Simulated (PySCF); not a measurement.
**Correlation energy of No (nobelium, neutral)**

[Rn] 5f14 6d2, high-spin 3F determinant (an excited configuration). All numbers are calculated (PySCF 2.14, the spin-free X2C one-electron Hamiltonian (Gaussian nucleus), in cc-pVDZ-X2C). Frozen: [Kr] 4d10 4f14; 42 electrons correlated.

MP2 pair energies summed by pair of shells (mhartree):

```tsv
pair	energy	share (%)
5f-5f	-493.95	36.0
5f-6p	-305.22	22.2
5d-5f	-167.05	12.2
6p-6p	-89.17	6.5
5f-6s	-60.66	4.4
5d-5d	-44.44	3.2
5d-6p	-36.30	2.6
5p-5f	-30.86	2.2
5f-6d	-25.87	1.9
6p-6d	-24.85	1.8
6s-6p	-21.67	1.6
5p-5d	-21.24	1.5
5d-6s	-18.24	1.3
5p-6p	-5.27	0.4
5p-5p	-5.05	0.4
5s-5f	-4.38	0.3
5s-5d	-4.00	0.3
6s-6s	-3.97	0.3
6d-6d	-2.74	0.2
5p-6s	-2.64	0.2
5s-5p	-2.28	0.2
6s-6d	-1.64	0.1
5d-6d	-1.27	0.1
5s-5s	-0.38	0.0
5s-6p	-0.35	0.0
5s-6s	-0.18	0.0
5p-6d	-0.12	0.0
5s-6d	-0.01	0.0
```

Total MP2 correlation energy: -1373.8 mhartree.

Same-spin part -545.94 and opposite-spin part -827.87 mhartree; SCS-MP2 scales them by 1/3 and 6/5 to -1175.4 mhartree.

This basis was not built for core-valence correlation, so the inner-shell part is incomplete.
